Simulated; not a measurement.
The gradient vanishes at this geometry of [GeHCl3]+.

```xyz
5

Ge     0.0076     0.0011    -0.1166
Cl    -0.1863     2.0497    -0.4501
Cl     1.9071    -0.8237    -0.3547
Cl    -1.6192    -1.2006    -0.6187
H     -0.1092    -0.0265     1.5400
```
Charge +1, spin multiplicity 2.

**Question.** A frequency calculation with PBE0/def2-TZVP, unrestricted follows. What does it show?

**Answer.** Minimum. Modes (cm⁻¹): 106, 116, 127, 138, 139, 394, 512, 512, 1360. No other multiplicity that converged ends lower. At this point <S²> = 0.76.
